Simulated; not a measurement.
## Relative stability

The two ends of one reaction step of CH₃BCl₃F₃Sn, singlet (PBE0-D4/def2-TZVP).

A:

```
12
angstrom
B 0.5941 -2.4880 -0.1894
F 0.4620 -2.1328 1.0711
F -0.3615 -2.1857 -1.0423
F 1.6107 -3.2199 -0.5671
Sn 0.4268 1.6217 -0.1807
C -1.3575 0.7198 0.4981
Cl 0.0989 2.9604 -2.0301
Cl 1.4292 2.9348 1.4286
Cl 2.0350 0.0650 -0.8121
H -1.7557 0.0998 -0.3029
H -1.1247 0.1117 1.3703
H -2.0574 1.5130 0.7564
```

B:

B1  (-0.279, -0.972, 0.063)
F2  (0.893, -0.407, 0.729)
F3  (-0.249, 0.154, -1.114)
F4  (0.056, -2.109, -0.557)
Sn5  (1.413, 1.251, -0.697)
C6  (-1.619, -0.841, 0.859)
Cl7  (1.127, 2.511, -2.590)
Cl8  (1.093, 2.665, 1.058)
Cl9  (3.424, 0.218, -0.939)
H10  (-2.471, -1.108, 0.231)
H11  (-1.610, -1.529, 1.709)
H12  (-1.779, 0.166, 1.247)
(Å)

Computed with an electronic-structure code (basis: def2-TZVPP); correlated methods freeze the cores. Filled d shells of the heavier atoms are correlated. Core potentials replace the inner electrons of the atoms past krypton. The def2 sets are not built for correlating such inner shells, so the correlated values are less sure here. B3LYP uses VWN-RPA correlation.

**Question.** Which structure is lower at CCSD(T), and by how much? (Judge from chemistry; the value comes from the calculation.)

**Answer.** The calculation gives: A, by 24.95 kcal/mol (electronic energy, against the other). By their contacts, A is a complex of CH₃Cl₃Sn ([CH3][Sn]([Cl])([Cl])[Cl]) + BF₃ ([F][B]([F])[F]) and B is CH₃BCl₃F₃Sn ([CH3][B]1([F])[F][Sn]([Cl])([Cl])([Cl])[F]1).

All methods give the same order:

```json
{"method": "SPW92", "E(B) − E(A) (kcal/mol)": "17.35"}
{"method": "PBE-D4", "E(B) − E(A) (kcal/mol)": "23.19"}
{"method": "BLYP-D4", "E(B) − E(A) (kcal/mol)": "25.53"}
{"method": "r2SCAN-D4", "E(B) − E(A) (kcal/mol)": "21.37"}
{"method": "B97M-V", "E(B) − E(A) (kcal/mol)": "20.48"}
{"method": "PBE0-D4", "E(B) − E(A) (kcal/mol)": "24.45"}
{"method": "B3LYP-D4", "E(B) − E(A) (kcal/mol)": "26.05"}
{"method": "r2SCAN0-D4", "E(B) − E(A) (kcal/mol)": "23.36"}
{"method": "BHLYP-D4", "E(B) − E(A) (kcal/mol)": "26.42"}
{"method": "CAM-B3LYP-D4", "E(B) − E(A) (kcal/mol)": "23.77"}
{"method": "wB97X-V", "E(B) − E(A) (kcal/mol)": "22.17"}
{"method": "wB97M-V", "E(B) − E(A) (kcal/mol)": "22.23"}
{"method": "B2PLYP", "E(B) − E(A) (kcal/mol)": "25.82"}
{"method": "PBE-QIDH", "E(B) − E(A) (kcal/mol)": "24.84"}
{"method": "RPA on PBE", "E(B) − E(A) (kcal/mol)": "23.90"}
{"method": "HF", "E(B) − E(A) (kcal/mol)": "32.49"}
{"method": "MP2", "E(B) − E(A) (kcal/mol)": "26.59"}
{"method": "CCSD", "E(B) − E(A) (kcal/mol)": "26.32"}
{"method": "CCSD(T)", "E(B) − E(A) (kcal/mol)": "24.95"}
```

No T1 diagnostic of these runs exceeds 0.013.

Labels in which every atom is bracketed show which atoms are joined, not bond orders.

For scale, one of the runs: CCSD(T)/def2-TZVPP, 373 basis functions, launched by `dft run in.yaml --threads 4 --pin off --events-out ev --progress --plain --max-ram 66560MiB --backend cuda --devices 0, --max-vram 37GiB`. Time: 37 s of wall clock on 4 CPU threads of an AMD EPYC 7R13 and a share of one NVIDIA H100; the host was shared. Peak host memory: 0.91 GiB.
